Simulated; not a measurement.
The numbers below are computed, except where a source is named.
Ionisation ladder of indium, from In44+ to In48+. Each ion is in the ground configuration listed by NIST, and IE = E(next ion) - E(this ion), with E = 0 for the bare nucleus. Level of theory: scalar-relativistic Kohn-Sham, PBE, spin-polarised, spherical densities, finite nucleus; open shells are filled with parallel spins first (spin-orbit coupling, left out, can overturn this in heavy ions); Fermi nuclear charge, rms radius 4.6156 fm (a radial shooting solver on a logarithmic mesh with Libxc functionals).

species  configuration  E (hartree)  IE, Delta-SCF (eV)  -e(HOMO) (eV)   HOMO  IE, NIST (eV)       kind  error (eV)
In44+     [He] 2s2 2p1  -3296.31488              7288.4         7186.3  2p up           7442  semi-emp.      -153.6
In45+         [He] 2s2  -3028.47256              7763.0         7684.7     2s           7754  semi-emp.        +9.0
In46+         [He] 2s1  -2743.18933              7966.4         7887.2  2s up         7953.1     theory       +13.3
In47+             [He]  -2450.42875               32904          32588     1s        32837.6     theory       +66.5
In48+              1s1  -1241.22517               33775          33455  1s up        33750.4     theory       +25.1

Reference values: NIST Atomic Spectra Database (exp. = measured, semi-emp. = semi-empirical, theory = theoretical value adopted there). The ionisation energy per charge of the ion left behind rises most, in proportion, at In47+ ([He]), from 169.50 to 685.50 eV. Open shells are spherical and high-spin; term and fine-structure splittings are not resolved. Spin-orbit splitting is averaged out at the scalar-relativistic level.

Timing: 5 timed runs behind this took 0.02 to 0.07 s of wall time each (median 0.04 s), on one thread (processor not recorded).
